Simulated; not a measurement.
Reactions of C₂H₈ClGeNSi (`C=C[N]([GeH3])[SiH2]Cl`).

Gas-phase electronic energies from the program, PBE0-D4/def2-TZVP geometries. CCSD(T)/CBS is the MP2 limit (def2-TZVPP, def2-QZVPP) plus CCSD(T) − MP2 in def2-TZVPP, frozen cores. This one scheme is used for every species. Functionals use def2-TZVPP. For Ge, Ti outer-core shells are correlated without core-valence functions, which leaves a few kJ/mol of doubt a bond. Scalar relativity is left out up to krypton. One conformer a species, not always the lowest.

```csv
reaction,CCSD(T)/CBS(def2) (kJ/mol)
`C=C[N]([GeH3])[SiH2]Cl` + `O[SiH](O)S` → `O[SiH](O)S[SiH2]Cl` + `C=C[NH][GeH3]`,?
`C=C[N]([GeH3])[SiH2]Cl` + `O[SiH](F)S` → `O[SiH](F)S[SiH2]Cl` + `C=C[NH][GeH3]`,9
`C=C[N]([GeH3])[SiH2]Cl` + `OCBCl` → `ClBC[O][GeH3]` + `C=CN[SiH2]Cl`,0
`C=C[N]([GeH3])[SiH2]Cl` + `C1[SiH2][SiH2]1` → `[GeH3][CH]1[SiH2][SiH2]1` + `C=CN[SiH2]Cl`,1
`C=C[N]([GeH3])[SiH2]Cl` + `BCBF` → `FB[CH2][GeH3]` + `BN(C=C)[SiH2]Cl`,-101
`C=C[N]([GeH3])[SiH2]Cl` + `C=C[SiH2]N` → `C=C[SiH2][NH][GeH3]` + `C=CN[SiH2]Cl`,?
`C=C[N]([GeH3])[SiH2]Cl` + `C=C[SiH](N)Cl` → `C=C[SiH](Cl)N[SiH2]Cl` + `C=C[NH][GeH3]`,?
`C=C[N]([GeH3])[SiH2]Cl` + `[SiH3]N[SiH3]` → `[SiH3][N]([SiH3])[GeH3]` + `C=CN[SiH2]Cl`,-2
`C=C[N]([GeH3])[SiH2]Cl` + `CC(O)F` → `C=COC(C)F` + `Cl[SiH2][NH][GeH3]`,17
`C=C[N]([GeH3])[SiH2]Cl` + `[OH][Ti]([Cl])([Cl])[Cl]` → `C=C[O][Ti]([Cl])([Cl])[Cl]` + `Cl[SiH2][NH][GeH3]`,4
```

(1) Fill in the missing values. (Estimate.)

Largest T1 diagnostic: 0.024, for `[OH][Ti]([Cl])([Cl])[Cl]`.

Answers

(1) The calculation gave: `C=C[N]([GeH3])[SiH2]Cl` + `O[SiH](O)S` → `O[SiH](O)S[SiH2]Cl` + `C=C[NH][GeH3]`: +4.9 kJ/mol; `C=C[N]([GeH3])[SiH2]Cl` + `C=C[SiH2]N` → `C=C[SiH2][NH][GeH3]` + `C=CN[SiH2]Cl`: +1.0 kJ/mol; `C=C[N]([GeH3])[SiH2]Cl` + `C=C[SiH](N)Cl` → `C=C[SiH](Cl)N[SiH2]Cl` + `C=C[NH][GeH3]`: +8.5 kJ/mol.

Wall times of runs on species here (6 to 14 atoms): PBE0-D4/def2-TZVPP single point (25 runs), 1.7 to 15 s each on 2 to 4 threads, plus one NVIDIA H100 GPU for 5 of the runs; PBE0-D4/def2-TZVP vibrational analysis (19 runs), 73 s to 5.3 min each on 2 to 4 threads, plus one NVIDIA H100 GPU for 2 of the runs. They ran on various AMD EPYC, Arm Neoverse and Intel Xeon processors (where recorded). Some hosts and some GPUs were shared, so the times are rough. The program was a development build.
